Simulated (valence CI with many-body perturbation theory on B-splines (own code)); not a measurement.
# E1 line list for Rg⁸⁰⁺

Computed by configuration interaction combined with many-body perturbation theory (CI+MBPT): three valence electrons over a frozen Dirac-Fock core [Ar] 3d10, a basis of 11 s, 11 p, 10 d, 8 f, 5 g, 2 h functions for each j, with the one-electron correlation potential Σ1 (screened to all orders), the two-electron term Σ2, the three-electron term Σ3, Breit, model QED; selected single and double excitations, second order for the rest, scaled by the run's own slope (own B-spline code, finite nucleus).

No measured spectrum was set against this ion. As an estimate, large intervals hold to a few tenths of a per cent, small ones and those within an open d or f shell to about a per cent. The list stops below the first excitations out of the core. The start configuration was taken from a lighter ion of the sequence.

Lines 151 to 200 of 600 in falling wavelength, among levels below 236.22 Ry, chosen from the strongest by gf and those to the six lowest levels. Wavelengths and rates use the calculated energies. Electric multipoles are in the length gauge, E1 and E2 with the static RPA response of the core. Weak lines are less certain than strong ones. Lines between different terms over intervals too small for the method are left out, as are lines whose strength nearly cancels. Where a level lies close to another of its J and parity, the split of strength between their lines is uncertain. The highest levels of a list are the least certain.

Levels are named by their leading jj configuration (3d3/2^4 stands for four electrons in 3d with j = 3/2), which in mixed levels can hold well under half, so a name can repeat and another be missing. Letters in brackets count levels of one name in rising energy.

| λ vac (Å) | Upper | Lower | A (s⁻¹) | log gf | Branch % |
| --- | --- | --- | --- | --- | --- |
| 34.24 | (4s 4p3/2 4f7/2) J=7/2 [b] | (4s 4p3/2 4d5/2) J=7/2 [b] | 8.35e+10 | -0.93 | 0.3 |
| 34.23 | (4s 4d3/2 4f7/2) J=7/2 [a] | (4s 4d3/2 4d5/2) J=5/2 [a] | 3.84e+11 | -0.27 | 1.4 |
| 34.20 | (4s 4d3/2 4f7/2) J=9/2 [b] | (4s 4d3/2 4d5/2) J=7/2 [b] | 4.79e+11 | -0.08 | 1.6 |
| 34.18 | (4s 4p3/2 4f7/2) J=9/2 [b] | (4s 4p3/2 4d5/2) J=7/2 [b] | 6.12e+11 | 0.03 | 2.1 |
| 34.17 | (4s 4p1/2 4f7/2) J=7/2 [b] | (4s 4p1/2 4d5/2) J=7/2 | 8.80e+10 | -0.91 | 11.7 |
| 34.03 | (4s 4p3/2 4f7/2) J=3/2 | (4s 4p3/2 4d5/2) J=3/2 [a] | 3.19e+11 | -0.66 | 17.3 |
| 33.95 | (4s 4p3/2 4f7/2) J=5/2 [a] | (4s 4p3/2 4d5/2) J=5/2 [a] | 2.52e+11 | -0.58 | 8.7 |
| 33.84 | (4s 4d3/2 4f7/2) J=9/2 [a] | (4s 4d3/2 4d5/2) J=7/2 [a] | 3.74e+11 | -0.19 | 1.2 |
| 33.75 | (4p1/2 4p3/2 4f7/2) J=11/2 | (4p1/2 4p3/2 4d5/2) J=9/2 | 6.54e+11 | 0.13 | 4.5 |
| 33.68 | (4p1/2 4p3/2 4f7/2) J=9/2 [a] | (4p1/2 4p3/2 4d5/2) J=7/2 [a] | 7.99e+11 | 0.13 | 3.7 |
| 33.57 | (4p1/2 4p3/2 4f7/2) J=9/2 [b] | (4p1/2 4p3/2 4d5/2) J=9/2 | 1.55e+11 | -0.58 | 1.1 |
| 33.44 | (4s 4p3/2 4f7/2) J=11/2 | (4s 4p3/2 4d5/2) J=9/2 | 7.87e+11 | 0.20 | 99.5 |
| 33.36 | (4s 4d3/2 4f7/2) J=11/2 | (4s 4p3/2 4f5/2) J=9/2 | 3.85e+11 | -0.11 | 1.2 |
| 33.34 | (4p1/2 4p3/2 4f7/2) J=7/2 [a] | (4p1/2 4p3/2 4d5/2) J=7/2 [a] | 1.50e+11 | -0.70 | 0.7 |
| 33.28 | (4p1/2 4p3/2 4f7/2) J=5/2 [b] | (4p1/2 4p3/2 4d5/2) J=5/2 [a] | 2.10e+11 | -0.68 | 1.0 |
| 33.19 | (4p1/2 4p3/2 4f7/2) J=3/2 | (4p1/2 4p3/2 4d5/2) J=3/2 [a] | 2.04e+11 | -0.87 | 1.4 |
| 32.96 | (4s 4p3/2 4f7/2) J=9/2 [b] | (4s 4p3/2 4d5/2) J=7/2 [a] | 2.35e+11 | -0.42 | 0.8 |
| 32.88 | (4s 4p3/2 4f7/2) J=9/2 [a] | (4s 4p3/2 4d5/2) J=9/2 | 2.16e+11 | -0.45 | 10.2 |
| 28.63 | (4s 4p1/2 4d5/2) J=5/2 [a] | (4s 4p1/2 4p3/2) J=3/2 [b] | 2.28e+10 | -1.77 | 1.1 |
| 28.34 | (4s 4d3/2 4d5/2) J=7/2 [b] | (4s 4p3/2 4d3/2) J=5/2 [b] | 1.99e+11 | -0.72 | 0.6 |
| 28.26 | (4s 4p3/2 4d5/2) J=3/2 [a] | (4s 4p3/2^2) J=3/2 | 8.48e+11 | -0.39 | 14.8 |
| 28.23 | (4s 4d5/2^2) J=5/2 | (4s 4p3/2 4d5/2) J=3/2 [b] | 7.90e+11 | -0.25 | 15.6 |
| 27.98 | (4p1/2 4d3/2 4d5/2) J=7/2 | (4p1/2 4p3/2 4d3/2) J=7/2 | 4.42e+11 | -0.38 | 9.8 |
| 27.94 | (4s 4p3/2 4d5/2) J=3/2 [a] | (4s 4p3/2^2) J=1/2 | 2.59e+11 | -0.92 | 4.5 |
| 27.87 | (4s 4d5/2^2) J=9/2 | (4s 4p3/2 4d5/2) J=7/2 [b] | 1.23e+12 | 0.16 | 24.6 |
| 27.86 | (4p1/2 4d3/2 4d5/2) J=9/2 | (4p1/2 4p3/2 4d3/2) J=7/2 | 2.49e+11 | -0.54 | 6.3 |
| 27.82 | (4s 4d3/2 4d5/2) J=5/2 [b] | (4s 4p3/2 4d3/2) J=5/2 [b] | 6.77e+11 | -0.33 | 1.9 |
| 27.82 | (4p1/2 4d5/2^2) J=3/2 | (4p1/2 4p3/2 4d5/2) J=1/2 | 9.61e+11 | -0.35 | 11.7 |
| 27.81 | (4p1/2 4d5/2^2) J=3/2 | (4p1/2 4p3/2 4d5/2) J=3/2 [b] | 2.19e+11 | -0.99 | 2.7 |
| 27.81 | (4s 4d5/2^2) J=7/2 | (4s 4p3/2 4d5/2) J=5/2 [b] | 3.39e+12 | 0.50 | 55.4 |
| 27.80 | (4s 4d5/2^2) J=3/2 | (4s 4p3/2 4d5/2) J=5/2 [b] | 5.89e+11 | -0.56 | 10.8 |
| 27.78 | (4s 4d3/2 4d5/2) J=7/2 [a] | (4s 4p3/2 4d3/2) J=7/2 | 3.74e+11 | -0.46 | 2.4 |
| 27.77 | (4p1/2 4p3/2 4f5/2) J=5/2 [a] | (4p1/2 4p3/2 4d3/2) J=5/2 [b] | 3.38e+11 | -0.63 | 1.4 |
| 27.76 | (4p1/2 4d5/2^2) J=5/2 | (4p1/2 4p3/2 4d5/2) J=3/2 [b] | 1.11e+12 | -0.11 | 26.0 |
| 27.73 | (4p1/2 4p3/2 4f5/2) J=5/2 [b] | (4p1/2 4p3/2 4d3/2) J=5/2 [b] | 1.67e+11 | -0.94 | 0.7 |
| 27.72 | (4p1/2 4d5/2^2) J=7/2 | (4p1/2 4p3/2 4d5/2) J=7/2 [b] | 1.76e+11 | -0.79 | 2.9 |
| 27.67 | (4p1/2 4d5/2^2) J=7/2 | (4p1/2 4p3/2 4d5/2) J=5/2 [b] | 3.30e+12 | 0.48 | 54.2 |
| 27.62 | (4p1/2 4d5/2^2) J=9/2 | (4p1/2 4p3/2 4d5/2) J=7/2 [b] | 2.98e+12 | 0.53 | 68.5 |
| 27.58 | (4s 4d3/2 4d5/2) J=3/2 [b] | (4s 4p3/2 4d3/2) J=1/2 [b] | 2.46e+11 | -0.95 | 0.7 |
| 27.48 | (4s 4d5/2^2) J=3/2 | (4s 4p3/2 4d5/2) J=3/2 [b] | 1.04e+12 | -0.33 | 19.1 |
| 27.44 | (4s 4d3/2 4d5/2) J=5/2 [b] | (4s 4p3/2 4d3/2) J=3/2 [b] | 2.47e+11 | -0.78 | 0.7 |
| 27.41 | (4s 4p1/2 4d5/2) J=5/2 [a] | (4s 4p1/2 4p3/2) J=5/2 | 6.20e+10 | -1.38 | 2.9 |
| 27.38 | (4p1/2 4p3/2 4d5/2) J=5/2 [a] | (4p1/2 4p3/2^2) J=5/2 | 1.08e+12 | -0.14 | 5.5 |
| 27.37 | (4p1/2 4p3/2 4d5/2) J=3/2 [a] | (4p1/2 4p3/2^2) J=3/2 | 1.14e+12 | -0.29 | 5.5 |
| 27.35 | (4p1/2 4d5/2^2) J=5/2 | (4p1/2 4p3/2 4d5/2) J=7/2 [b] | 4.64e+11 | -0.51 | 10.8 |
| 27.33 | (4p1/2 4d5/2^2) J=3/2 | (4p1/2 4p3/2 4d5/2) J=5/2 [b] | 3.72e+11 | -0.78 | 4.5 |
| 27.31 | (4s 4d5/2^2) J=5/2 | (4s 4p3/2 4d5/2) J=7/2 [b] | 2.16e+11 | -0.84 | 4.3 |
| 27.30 | (4p1/2 4d3/2 4d5/2) J=5/2 [a] | (4p1/2 4p3/2 4d3/2) J=3/2 [a] | 3.84e+11 | -0.59 | 7.6 |
| 27.25 | (4p1/2 4d3/2 4d5/2) J=7/2 | (4p1/2 4p3/2 4d3/2) J=5/2 [a] | 4.76e+11 | -0.37 | 10.6 |
| 27.24 | (4s 4d3/2 4d5/2) J=1/2 | (4s 4p3/2 4d3/2) J=1/2 [b] | 1.65e+12 | -0.43 | 4.2 |

Run time: the run behind this took 70 s (wall time) on one thread of Intel Xeon 6975P-C (Granite Rapids). The host was shared, so the time is rough.
